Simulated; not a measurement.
Reactions of F₃H₃O₂Si₂ (`O[SiH](O)[Si](F)(F)F`).

Isolated molecules relaxed with PBE0-D4/def2-TZVP; ΔE leaves out vibrations. CCSD(T)/CBS adds triple-zeta CCSD(T) − MP2 to the extrapolated MP2 energy (def2 sets, frozen cores). This one scheme is used for every species. Functionals use def2-TZVPP. def2 core potentials past Kr. For Ge, I outer-core shells are correlated without core-valence functions, which leaves a few kJ/mol of doubt a bond. Scalar relativity is left out up to krypton. One conformer a species, not always the lowest.

```
                                                                        reaction  MP2/CBS(def2) (kJ/mol)  PBE-D4 (kJ/mol)  CCSD(T)/CBS(def2) (kJ/mol)
        `O[SiH](O)[Si](F)(F)F` + `O[SiH2]S` → `O[SiH2]S[SiH](O)O` + `F[SiH](F)F`                    -121              -94                        -109
      `O[SiH](O)[Si](F)(F)F` + `S[SiH2]Cl` → `O[SiH](O)S[SiH2]Cl` + `F[SiH](F)F`                    -117              -89                        -105
          `O[SiH](O)[Si](F)(F)F` + `[SiH3]S` → `O[SiH](O)S[SiH3]` + `F[SiH](F)F`                    -117              -88                        -105
      `O[SiH](O)[Si](F)(F)F` + `CC(C)(C)N` → `CC(C)(C)N[Si](F)(F)F` + `O[SiH2]O`                    -110              -80                        -104
       `O[SiH](O)[Si](F)(F)F` + `O=CB(F)F` → `FB(F)[Si](F)(F)F` + `O=C[SiH](O)O`                       1                5                           2
              `O[SiH](O)[Si](F)(F)F` + `CCCC` → `O[SiH](O)[SiH](F)F` + `CCC(C)F`                     232              207                         223
     `O[SiH](O)[Si](F)(F)F` + `[OH][GeH3]` → `O[SiH](O)[O][GeH3]` + `F[SiH](F)F`                    -175             -134                        -168
`O[SiH](O)[Si](F)(F)F` + `N[SiH](Cl)Cl` → `O[SiH](O)N[SiH](Cl)Cl` + `F[SiH](F)F`                    -120              -84                        -112
                       `O[SiH](O)[Si](F)(F)F` + HI → `F[Si](F)(F)I` + `O[SiH2]O`                    -111              -80                         -97
    `O[SiH](O)[Si](F)(F)F` + `N[SiH](O)O` → `O[SiH](O)N[Si](F)(F)F` + `O[SiH2]O`                    -119              -89                        -113
```

Largest T1 diagnostic: 0.015, for `O=CB(F)F`.

Wall times of runs on species here (2 to 19 atoms): PBE-D4/def2-TZVPP single point (25 runs), 0.4 to 13 s each on 2 to 5 threads, plus one NVIDIA H100 GPU for 5 of the runs; PBE0-D4/def2-TZVPP single point (25 runs), 0.35 to 15 s each on 2 to 5 threads, plus one NVIDIA H100 GPU for 5 of the runs; PBE0-D4/def2-TZVP relaxation (25 runs), 2 s to 1.9 min each on 2 to 5 threads, plus one NVIDIA H100 GPU for 8 of the runs; PBE0-D4/def2-TZVP vibrational analysis (19 runs), 3.6 s to 5.1 min each on 2 to 4 threads, plus one NVIDIA H100 GPU for 2 of the runs. They ran on various AMD EPYC, Arm Neoverse and Intel Xeon processors (where recorded). Some hosts and some GPUs were shared with other jobs. The program was a development build.
